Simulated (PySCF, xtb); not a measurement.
B(Cl)(Me)(OSiH3) (CH6BClOSi), SMILES CB(Cl)O[SiH3]. Other conformers were not sampled.

Harmonic wavenumbers (cm⁻¹) from GFN2-xTB in xtb 6.7.1 at its own minimum, in rising order: 45, 52, 59, 99, 239, 326, 397, 518, 605, 625, 728, 747, 781, 819, 857, 945, 989, 1381, 1400, 1477, 1481, 2235, 2289, 2298, 3021, 3036, 3046.

Question: What does PBE-D3(BJ)/def2-SVP (PySCF 2.14.0) give at its own minimum? (An estimate is asked for; the answer gives what the named calculation found.)

Answer: 20, 62, 89, 124, 265, 333, 427, 564, 698, 704, 744, 841, 896, 911, 914, 938, 1054, 1265, 1352, 1383, 1413, 2169, 2196, 2202, 2976, 3057, 3079. Paired by order, the mean absolute difference is 55 cm⁻¹ and the zero-point energies are 43.6 and 43.9 kcal/mol.
